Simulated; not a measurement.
Reactions of C₃H₈BF, SMILES `CCB(C)F`.

Calculated with an electronic-structure code (gas phase, PBE0-D4/def2-TZVP geometries, no zero-point term in ΔE). CCSD(T)/CBS adds triple-zeta CCSD(T) − MP2 to the extrapolated MP2 energy (def2 sets, frozen cores). This one scheme is used for every species. DFT in def2-TZVPP. For Ge outer-core shells are correlated without core-valence functions, which leaves a few kJ/mol of doubt a bond. Scalar relativity is left out up to krypton. One conformer a species, not always the lowest.

```tsv
reaction	CCSD(T)/CBS(def2) (kcal/mol)
`CCB(C)F` → `CBF` + `C=C`	35.9
`CCB(C)F` + HCl → `CB(F)CCl` + CH₄	4.2
`CCB(C)F` + `OC(=S)S` → `CCOC(=S)S` + `CBF`	?
`CCB(C)F` + HCl → `CCB(F)Cl` + CH₄	-21.8
`CCB(C)F` + `C=C` → `C=CB(F)CC` + CH₄	-4.0
`CCB(C)F` + `B[O][Al]([Cl])[Cl]` → `BB(C)F` + `CC[O][Al]([Cl])[Cl]`	?
`CCB(C)F` + `[CH3][Ge]([OH])([OH])[OH]` → `C[O][Ge]([CH3])([OH])[OH]` + `CB(C)F`	11.8
`CCB(C)F` + H₂O → `CB(O)F` + `CC`	?
`CCB(C)F` + H–F → `CCB(F)F` + CH₄	-36.2
`CCB(C)F` + SiH₄ → `CCB(C)[SiH3]` + H–F	41.4
```

(1) Fill in the missing values. (An estimate is asked.)

Largest T1 diagnostic: 0.017, for `OC(=S)S`.

Results:

(1) Computed: `CCB(C)F` + `OC(=S)S` → `CCOC(=S)S` + `CBF`: +21.9 kcal/mol; `CCB(C)F` + `B[O][Al]([Cl])[Cl]` → `BB(C)F` + `CC[O][Al]([Cl])[Cl]`: +60.5 kcal/mol; `CCB(C)F` + H₂O → `CB(O)F` + `CC`: -33.6 kcal/mol.

Wall-clock times of runs on species here: PBE0-D4/def2-TZVP vibrational analysis (18 runs), 0.8 s to 3.3 min each. They ran on 2 to 4 threads of various AMD EPYC, Arm Neoverse and Intel Xeon processors (where recorded). Some shared hosts; development build.
